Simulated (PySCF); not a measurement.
**Electron correlation in Ra (radium, neutral)**

[Rn] 7s2, closed-shell 1S. All numbers are calculated (PySCF 2.14, the spin-free X2C one-electron Hamiltonian (Gaussian nucleus), in aug-cc-pVDZ-X2C (9s8p6d1f, 70 functions)). Frozen: [Rn]; 2 electrons correlated.

With two correlated electrons CCSD is exact within the correlated space (frozen core and kept virtual orbitals).

```
level  correlation energy (mhartree)
 CCSD                         -20.52
```

Diagnostics: T1 = 0.011, D1 = 0.0153, largest double amplitude 0.065.

Cost of the coupled-cluster step: roughly 0.3 core-seconds, for 2 correlated electrons.
